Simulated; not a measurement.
Fm3+, configuration [Rn] 5f10 7f1 (not the ground configuration). Calculated with a radial shooting solver on a logarithmic mesh with Libxc functionals: Dirac Kohn-Sham, PBE, spin-unpolarised, spherical densities, finite nucleus; open shells are shared between the two j in proportion to 2j + 1; Fermi nuclear charge, rms radius 5.89 fm (estimated from 0.836 A^(1/3) + 0.57 fm).

X-ray form factor f0, the Fourier transform of the density (f0(0) = 97):

sin(theta)/lambda (1/angstrom),f0 (electrons)
0.05,95.437
0.1,92.889
0.15,89.429
0.2,85.093
0.25,80.485
0.3,75.886
0.4,67.440
0.5,60.423
0.6,54.688
0.8,45.851
1,39.275
1.25,32.996
1.5,27.971
2,20.401

Timing: the calculation behind this took 0.25 s of wall time on one thread (processor not recorded).
